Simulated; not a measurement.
The numbers below are computed, except where a source is named.
Task: The mean radii <r> (bohr) of the occupied orbitals of an atom or ion are listed with their occupations. Level of theory: Dirac Kohn-Sham, BLYP, spin-unpolarised, spherical densities, finite nucleus; Fermi nuclear charge, rms radius of each element as measured or else 0.836 A^(1/3) + 0.57 fm (a radial shooting solver on a logarithmic mesh with Libxc functionals).

orbital  occ.      <r>
1s1/2       2  0.01034
2s1/2       2  0.04245
2p1/2       2  0.03319
2p3/2       4  0.04605
3s1/2       2   0.1121
3p1/2       2   0.1038
3p3/2       4   0.1267
3d3/2       4   0.1082
3d5/2       6   0.1145
4s1/2       2   0.2407
4p1/2       2   0.2364
4p3/2       4   0.2786
4d3/2       4   0.2704
4d5/2       6   0.2818
4f5/2       6   0.2615
4f7/2       8   0.2669
5s1/2       2   0.4793
5p1/2       2   0.4883
5p3/2       4   0.5730
5d3/2       4   0.6108
5d5/2       6   0.6372
6s1/2       2    1.003
6p1/2       2    1.081
5f5/2       6   0.7681
5f7/2       8   0.7877
6p3/2       4    1.329
7s1/2       2    2.709
6d3/2     2.8    1.890
6d5/2     4.2    2.080

Name the element and its charge. Open shells, if any, are shared by 2j + 1.

Result: Z = 109, meitnerium, charge 0: Mt in [Rn] 5f14 6d7 7s2. The 1s radius gives Z: for a bare nucleus <r> = (2 gamma + 1)/(2Z) with gamma = sqrt(1 - (Z/c)^2), 0.01015 bohr for Z = 109, and screening makes it slightly larger (0.01034 here). The occupations add up to 109, and the charge is Z minus that.

The run behind this took 0.31 s on one thread (processor not recorded).
